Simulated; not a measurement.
Computed with an electronic-structure code on PBE0-D4/def2-TZVP structures; ΔE is electronic, products minus reactants. CCSD(T)/CBS adds triple-zeta CCSD(T) − MP2 to the extrapolated MP2 energy (def2 sets, frozen cores). This one scheme is used for every species. Functionals use def2-TZVPP. For Se outer-core shells are correlated without core-valence functions, which leaves a few kJ/mol of doubt a bond. Scalar relativity is left out up to krypton. Each species was taken in one conformer, which may not be the lowest.

Reaction (hydrogenolysis of a C–Se bond): `OC#C[SeH]` + H₂ → `C#CO` + H₂Se

`OC#C[SeH]`:

```xyz
6

O     1.797   -0.919   -0.467
C     0.616   -0.456   -0.186
C    -0.463   -0.053    0.164
Se   -2.175    0.392    0.586
H     2.071   -0.630   -1.346
H    -1.847    1.666    1.250
```

H₂:

Z-matrix (Å, degrees):
```
H
H 1 0.746
```

`C#CO`:

```xyz
5

C     0.567   -0.654    0.699
C    -0.079   -0.083   -0.132
O    -0.794    0.469   -1.069
H     1.141   -1.155    1.440
H    -0.836    1.423   -0.938
```

H₂Se:

```xyz
3

Se    0.131    0.538   -0.402
H    -0.922    0.212    0.566
H     0.791   -0.750   -0.163
```

(1) Is it downhill or uphill in electronic energy at CCSD(T)/CBS, and by how much? (An estimate is asked.)

(2) What do these levels give: revPBE-D4, r2SCAN-D4, B2PLYP, BHLYP, RPA@PBE/def2-TZVPP, CCSD/def2-SVP? (Estimate.)

Largest T1 diagnostic among the species: 0.013.

## Answers

(1) The calculation gave: Downhill: ΔE = -62.0 kJ/mol.

(2) The program gave: revPBE-D4 -44.3, r2SCAN-D4 -54.7, B2PLYP -60.5, BHLYP -71.2, RPA@PBE/def2-TZVPP -57.6, CCSD/def2-SVP -73.6 kJ/mol.

In def2-TZVPP, CCSD(T) changes the Hartree–Fock value by +23.0 kJ/mol (the triples alone add +5.8 kJ/mol) and MP2 changes it by +32.1 kJ/mol. From PBE to PBE0 (25 % exact exchange), in def2-TZVPP and without D4, ΔE moves by −6.6 kJ/mol.

Wall-clock times of runs on species here (2 to 6 atoms): CCSD(T)/def2-SVP single point (4 runs), 0.1 to 3.4 s each; revPBE-D4/def2-TZVPP single point (4 runs), 0.1 to 1.6 s each; PBE-D4/def2-TZVPP single point (4 runs), 0.1 to 1.9 s each; r2SCAN-D4/def2-TZVPP single point (4 runs), 0.2 to 3.4 s each; PBE0-D4/def2-TZVP relaxation (4 runs), 0.15 to 21 s each; PBE0-D4/def2-TZVP vibrational analysis (4 runs), 0.15 to 66 s each. They ran on 2 to 4 threads of various AMD EPYC and Arm Neoverse processors (where recorded). Some hosts were shared, so the times are rough. The program was a development build.
